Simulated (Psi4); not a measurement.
H2O4P, charge -1, singlet, at a GFN2-xTB geometry (a state made from the parent by changing its charge) (a gas-phase anion, which may not be bound at this level); BHHLYP/6-31G, TDDFT run with Psi4.

Here is a job for Psi4.
```
memory 2 GB

molecule mol {
-1 1
O    -0.746271   -0.857006   -1.091932
P    -0.171837   -0.044728    0.010304
O    -0.941080    0.417801    1.193108
O     0.564831    1.303674   -0.647558
O     1.195562   -0.845457    0.542002
H     0.588907    1.867272    0.120639
H     1.404303   -1.348454   -0.240155
symmetry c1
}

set {
  basis 6-31g
  reference rks
  puream true
  save_jk true
  tdscf_states [5]
  tdscf_tda false
  d_convergence 1e-8
}

energy('td-bhhlyp')
print_variables()
```

Problem. Predict the main parts of the log of this Psi4 run.

Solution. 
```
   => Loading Basis Set <=

    Name: 6-31G
    Role: ORBITAL
    Keyword: BASIS

         ---------------------------------------------------------
                                   SCF
               by Justin Turney, Rob Parrish, Andy Simmonett
                          and Daniel G. A. Smith
                              RKS Reference
         ---------------------------------------------------------

  ==> Geometry <==

    Molecular point group: c1
    Full point group: C1

    Geometry (in Angstrom), charge = -1, multiplicity = 1:

       Center              X                  Y                   Z               Mass
    ------------   -----------------  -----------------  -----------------  -----------------
         O           -0.724147132643    -0.851247242705    -1.093258657050    15.994914619570
         P           -0.149713132643    -0.038969242705     0.008977342950    30.973761998420
         O           -0.918956132643     0.423559757295     1.191781342950    15.994914619570
         O            0.586954867357     1.309432757295    -0.648884657050    15.994914619570
         O            1.217685867357    -0.839698242705     0.540675342950    15.994914619570
         H            0.611030867357     1.873030757295     0.119312342950     1.007825032230
         H            1.426426867357    -1.342695242705    -0.241481657050     1.007825032230

  Running in c1 symmetry.

  Rotational constants: A =      0.15874  B =      0.15037  C =      0.14793 [cm^-1]
  Rotational constants: A =   4758.97793  B =   4508.01716  C =   4434.97096 [MHz]
  Nuclear repulsion =  266.795589666174578

  Charge       = -1
  Multiplicity = 1
  Electrons    = 50
  Nalpha       = 25
  Nbeta        = 25

  ==> Algorithm <==

  SCF Algorithm Type is DF.
  DIIS enabled.
  MOM disabled.
  Fractional occupation disabled.
  Guess Type is SAD.
  Energy threshold   = 1.00e-06
  Density threshold  = 1.00e-08
  Integral threshold = 1.00e-12

  ==> Primary Basis <==

  Basis Set: 6-31G
    Blend: 6-31G
    Number of shells: 31
    Number of basis functions: 53
    Number of Cartesian functions: 53
    Spherical Harmonics?: true
    Max angular momentum: 1

  ==> DFT Potential <==

   => LibXC <=

    Version 7.1.2
    S. Lehtola, C. Steigemann, M. J. T. Oliveira, and M. A. L. Marques,  SoftwareX 7, 1–5 (2018) (10.1016/j.softx.2017.11.002)

   => Composite Functional: BHANDHLYP <=

    BHandHLYP Hyb-GGA Exchange-Correlation Functional

    A. D. Becke,  J. Chem. Phys. 98, 1372 (1993) (10.1063/1.464304)
    Defined through Gaussian implementation.

    Deriv               =              1
    GGA                 =           TRUE
    Meta                =          FALSE

    Exchange Hybrid     =           TRUE
    MP2 Hybrid          =          FALSE

   => Exchange Functionals <=

    0.5000         Becke 88

   => Exact (HF) Exchange <=

    0.5000               HF

   => Correlation Functionals <=

    1.0000   Lee, Yang & Parr

   => LibXC Density Thresholds  <==

    XC_HYB_GGA_XC_BHANDHLYP:  1.00E-15

   => Molecular Quadrature <=

    Radial Scheme          =       TREUTLER
    Pruning Scheme         =           NONE
    Nuclear Scheme         =       TREUTLER

    Blocking Scheme        =         OCTREE
    BS radius alpha        =              1
    Pruning alpha          =              1
    Radial Points          =             75
    Spherical Points       =            302
    Total Points           =         151225
    Total Blocks           =           1202
    Max Points             =            256
    Max Functions          =             51
    Weights Tolerance      =       1.00E-15

   => Loading Basis Set <=

    Name: (6-31G AUX)
    Role: JKFIT
    Keyword: DF_BASIS_SCF

  ==> Integral Setup <==

  SCF_SUBTYPE=INCORE selected. In-core MEM_DF algorithm will be used.
  Using in-core AOs.

  ==> MemDFJK: Density-Fitted J/K Matrices <==

    J tasked:                   Yes
    K tasked:                   Yes
    wK tasked:                   No
    Algorithm:                 Core
    Schwarz Cutoff:           1E-12
    Mask sparsity (%):       0.7120
    Fitting Condition:        1E-10

   => Auxiliary Basis Set <=

  Basis Set: (6-31G AUX)
    Blend: CC-PVDZ-JKFIT
    Number of shells: 150
    Number of basis functions: 438
    Number of Cartesian functions: 504
    Spherical Harmonics?: true
    Max angular momentum: 3

  Minimum eigenvalue in the overlap matrix is 1.9098441492E-02.
  Reciprocal condition number of the overlap matrix is 4.6096826417E-03.
    Using symmetric orthogonalization.

  ==> Pre-Iterations <==

  SCF Guess: Superposition of Atomic Densities via on-the-fly atomic UHF (no occupation information).

   -------------------------
    Irrep   Nso     Nmo
   -------------------------
     A         53      53
   -------------------------
    Total      53      53
   -------------------------

  ==> Iterations <==

                           Total Energy        Delta E     RMS |[F,P]|

   @DF-RKS iter SAD:  -642.75589060893321   -6.42756e+02   0.00000e+00
   @DF-RKS iter   1:  -642.69393656229192    6.19540e-02   1.99927e-02 ADIIS/DIIS
   @DF-RKS iter   2:  -642.63357372028656    6.03628e-02   2.18046e-02 ADIIS/DIIS
   @DF-RKS iter   3:  -643.14171024138795   -5.08137e-01   2.01223e-03 ADIIS/DIIS
   @DF-RKS iter   4:  -643.14547942409729   -3.76918e-03   7.39954e-04 ADIIS/DIIS
   @DF-RKS iter   5:  -643.14607099570060   -5.91572e-04   3.59097e-05 DIIS
   @DF-RKS iter   6:  -643.14607413230044   -3.13660e-06   9.12252e-06 DIIS
   @DF-RKS iter   7:  -643.14607434158916   -2.09289e-07   1.91983e-06 DIIS
   @DF-RKS iter   8:  -643.14607435184882   -1.02597e-08   2.45301e-07 DIIS
   @DF-RKS iter   9:  -643.14607435199389   -1.45064e-10   2.32264e-08 DIIS
   @DF-RKS iter  10:  -643.14607435199559   -1.70530e-12   4.88443e-09 DIIS
  Energy and wave function converged.

  ==> Post-Iterations <==

   Electrons on quadrature grid:
[...]
  @DF-RKS Final Energy:  -643.14607435199559
    Total Energy =                       -643.1460743519955940
[...]
**********                        in the documentation.                         **********
******************************************************************************************

         ---------------------------------------------------------
                         TDSCF excitation energies
                 by Andrew M. James and Daniel G. A. Smith
         ---------------------------------------------------------

  ==> Options <==

     Residual threshold  : 1.0000e-06
     Initial guess       : denominators
     Reference           : RHF
     Solver type         : RPA (Hamiltonian)

  ==> Requested Excitations <==

      5 singlet states with A symmetry

  ==> Seeking the lowest 5 singlet states with A symmetry

                        Generalized Hamiltonian Solver
                              By Andrew M. James

  ==> Options <==

    Max number of iterations        = 60
    Eigenvector tolerance           = 1.0000e-06
    Max number of expansion vectors = 1500

  => Iterations <=
                              Max[D[value]]     Max[|R|]   # vectors
  HamiltonianSolver iter   1:   3.51504e-01  1.33411e-01     20
  HamiltonianSolver iter   2:   1.03072e-02  5.13259e-02     30
  HamiltonianSolver iter   3:   6.19058e-04  1.68414e-02     40
  HamiltonianSolver iter   4:   8.65589e-05  9.01160e-03     50
  HamiltonianSolver iter   5:   3.49799e-05  3.74924e-03     60
  HamiltonianSolver iter   6:   1.78566e-06  9.76728e-04     70
  HamiltonianSolver iter   7:   9.20244e-08  2.84370e-04     80
  HamiltonianSolver iter   8:   3.88917e-09  8.22349e-05     90
  HamiltonianSolver iter   9:   2.25638e-10  2.04968e-05    100
  HamiltonianSolver iter  10:   1.29576e-11  5.24569e-06    108
  HamiltonianSolver iter  11:   9.46188e-13  1.01581e-06    112
  HamiltonianSolver iter  12:   2.94209e-14  8.20118e-07    114      Converged

******************************************************************************************
**********                               WARNING                                **********
**********  Length-gauge rotatory strengths are **NOT** gauge-origin invariant  **********
******************************************************************************************

                                    Excitation Energy         Total Energy        Oscillator Strength             Rotatory Strength
     #   Sym: GS->ES (Trans)        au              eV              au          au (length)    au (velocity)    au (length)    au (velocity)
    ---- -------------------- --------------- --------------- --------------- --------------- --------------- --------------- ---------------
     1        A->A (1 A)       0.29142         7.93000        -642.85465       0.0136          0.0048          0.0258          0.0330
     2        A->A (1 A)       0.29956         8.15132        -642.84652       0.0020          0.0023         -0.0300         -0.0317
     3        A->A (1 A)       0.31185         8.48593        -642.83422       0.0333          0.0176          0.0551          0.0489
     4        A->A (1 A)       0.33343         9.07321        -642.81264       0.1275          0.0921         -0.0954         -0.0811
     5        A->A (1 A)       0.34721         9.44812        -642.79886       0.0279          0.0245         -0.0063         -0.0059

Contributing excitations and de-excitations
Only contributions with abs(coeff) > 1.00e-01 will be printed:

Excited State    1 (1 A):   0.29142 au   156.35 nm f = 0.0136
  Sums of squares: Xssq =  1.000678e+00; Yssq =  6.782633e-04; Xssq - Yssq =  1.000000e+00
     25a  ->  26a    -0.954507 (91.108%)
     25a  ->  28a    -0.237962 ( 5.663%)

Excited State    2 (1 A):   0.29956 au   152.10 nm f = 0.0020
  Sums of squares: Xssq =  1.000759e+00; Yssq =  7.587687e-04; Xssq - Yssq =  1.000000e+00
     23a  ->  31a    -0.113029 ( 1.278%)
     24a  ->  26a    -0.944717 (89.249%)
     24a  ->  28a    -0.255759 ( 6.541%)

Excited State    3 (1 A):   0.31185 au   146.11 nm f = 0.0333
  Sums of squares: Xssq =  1.000919e+00; Yssq =  9.193561e-04; Xssq - Yssq =  1.000000e+00
     19a  ->  27a    -0.182504 ( 3.331%)
     21a  ->  26a     0.281738 ( 7.938%)
     23a  ->  26a    -0.914981 (83.719%)
     24a  ->  27a    -0.118230 ( 1.398%)
     24a  ->  31a    -0.101023 ( 1.021%)

Excited State    4 (1 A):   0.33343 au   136.65 nm f = 0.1275
  Sums of squares: Xssq =  1.001434e+00; Yssq =  1.434451e-03; Xssq - Yssq =  1.000000e+00
     19a  ->  26a    -0.104131 ( 1.084%)
     21a  ->  27a     0.155331 ( 2.413%)
     22a  ->  26a     0.889847 (79.183%)
     22a  ->  28a     0.162588 ( 2.643%)
     23a  ->  29a     0.139437 ( 1.944%)
     25a  ->  27a     0.282031 ( 7.954%)

Excited State    5 (1 A):   0.34721 au   131.23 nm f = 0.0279
  Sums of squares: Xssq =  1.001049e+00; Yssq =  1.049021e-03; Xssq - Yssq =  1.000000e+00
     19a  ->  26a    -0.237473 ( 5.639%)
     21a  ->  27a     0.119111 ( 1.419%)
     22a  ->  26a    -0.319395 (10.201%)
     22a  ->  28a    -0.144025 ( 2.074%)
     23a  ->  27a    -0.248092 ( 6.155%)
     25a  ->  27a     0.754153 (56.875%)
     25a  ->  29a    -0.386603 (14.946%)

******************************************************************************************
**********                               WARNING                                **********
**********       The names of excited state variables changed between 1.5       **********
**********     and 1.6. For a quick solution, remove the symmetry specifier     **********
**********   from the variable name. For full details, see 'Notes on Psivars'   **********
**********                        in the documentation.                         **********
******************************************************************************************

  Variable Map:
  ----------------------------------------------------------------------------
[...]
  Array Variable Map:
  ----------------------------------------------------------------------------
[...]
[...]
```
